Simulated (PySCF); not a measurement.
# Computed structure and properties of Tb(NC)3

System: Tb(NC)3 (singlet in the valence; each metal's 4f electrons, 8 of them, lie in its core potential, out of spins and levels); start: template (D3h). Method: PySCF 2.14.0, RKS PBE0, Tb lcecp-1-SVP with ECP54, N def2-SVP, C def2-SVP; non-relativistic Hamiltonian with scalar-relativistic core potentials where named; density fitting; no spin-orbit coupling.

Input of the relaxation:

```python
mol = gto.M(atom='''
Tb     0.00000     0.00000     0.00000
N      2.34359     0.00001    -0.00000
C      3.52358     0.00001    -0.00000
N     -1.17180     2.02960     0.00000
C     -1.76180     3.05151     0.00000
N     -1.17179    -2.02961    -0.00000
C     -1.76178    -3.05152    -0.00000''',
    basis={'Tb': 'lcecp-1-SVP', 'N': 'def2-SVP', 'C': 'def2-SVP'},
    ecp={'Tb': 'lcecp-1-SVP'},
    charge=0, spin=0)
mf = dft.RKS(mol, xc='PBE0')
mf.grids.atom_grid = (50, 194)  # f atoms: unpruned, at least (60, 302)
mf = mf.density_fit()  # fitting sets: Tb AutoAux, N def2-universal-JKFIT, C def2-universal-JKFIT
mf.conv_tol = 1e-08; mf.max_cycle = 55
mf.kernel(dm0)  # dm0: converged density of the start geometry
# quasi-Newton relaxation in Cartesian coordinates to a largest gradient under 0.00045 Eh/bohr, steps kept in the point group
```

Run from Python with OMP_NUM_THREADS=2; the lines above give its settings. Where DIIS fails, smearing, a level shift and second-order steps follow.
It took 23 s on 2 threads of Arm Neoverse V1, with other jobs on the host, from the converged density of the start.

Course of the relaxation:

```json
{"step": "0", "energy above end (eV)": "0.3722", "largest force component within the symmetry (eV/Å)": "2.361"}
{"step": "1", "energy above end (eV)": "0.1241", "largest force component within the symmetry (eV/Å)": "1.204"}
{"step": "2", "energy above end (eV)": "0.0047", "largest force component within the symmetry (eV/Å)": "0.234"}
{"step": "3", "energy above end (eV)": "0.0001", "largest force component within the symmetry (eV/Å)": "0.019"}
{"step": "4", "energy above end (eV)": "0.0000", "largest force component within the symmetry (eV/Å)": "0.002"}
```

Relaxed geometry (D3h):

```xyz
7

Tb    0.0000    0.0000    0.0000
N     2.2102    0.0000    0.0000
C     3.3972    0.0000    0.0000
N    -1.1051    1.9141    0.0000
C    -1.6986    2.9421    0.0000
N    -1.1051   -1.9141    0.0000
C    -1.6986   -2.9421    0.0000
```

```
    contact      Å
Tb1–N2 (NC)  2.210
Tb1–N4 (NC)  2.210
Tb1–N6 (NC)  2.210
```

On the finer grid (75, 302):

The HOMO is -8.76 eV. The LUMO is -3.51 eV and the dipole about the centre of mass is 0.00 D. The set of Mulliken populations of Tb1 outside the core potential is s 2.22, p 6.27, d 1.06, f 0.06. The D3(BJ) dispersion energy (not in the energies) is -0.168 eV.

```json
{"atom": "Tb1", "Mulliken (e)": "1.39", "Löwdin (e)": "0.89", "spin (e)": "0.00"}
{"atom": "N2", "Mulliken (e)": "-0.37", "Löwdin (e)": "-0.26", "spin (e)": "0.00"}
{"atom": "C3", "Mulliken (e)": "-0.09", "Löwdin (e)": "-0.04", "spin (e)": "0.00"}
{"atom": "N4", "Mulliken (e)": "-0.37", "Löwdin (e)": "-0.26", "spin (e)": "0.00"}
{"atom": "C5", "Mulliken (e)": "-0.09", "Löwdin (e)": "-0.04", "spin (e)": "0.00"}
{"atom": "N6", "Mulliken (e)": "-0.37", "Löwdin (e)": "-0.26", "spin (e)": "0.00"}
{"atom": "C7", "Mulliken (e)": "-0.09", "Löwdin (e)": "-0.04", "spin (e)": "0.00"}
```

The 4f levels lie in the core potential and are missing. Their spin isn't counted.

On the grid (50, 194), as all that follows. Harmonic modes: a minimum within the noise of the softest modes; lowest -9 cm⁻¹ (negative: unstable), highest 2153 cm⁻¹, zero-point energy 0.533 eV.

Taking off one NC (charge -1, singlet; the rest: singlet) in vacuum, both parts rigid, costs 8.98 eV; the small basis without counterpoise inflates it. Most of it is the attraction of opposite charges; other ways to part are cheaper, and one spin state was tried for the rest.

Rigid scan of NC along the line from its metal:

```
distance to N2 (Å)  energy (eV)
              1.91        0.969
              2.01        0.373
              2.11        0.081
              2.21        0.000
              2.31        0.062
              2.41        0.220
              2.61        0.695
              2.91        1.535
              3.31        2.574
              3.81        3.566
```

One start shape was tried, so this needn't be the lowest isomer.

An lcecp potential fixes the number of 4f electrons, so in runs with it no electron can move into or out of that shell.
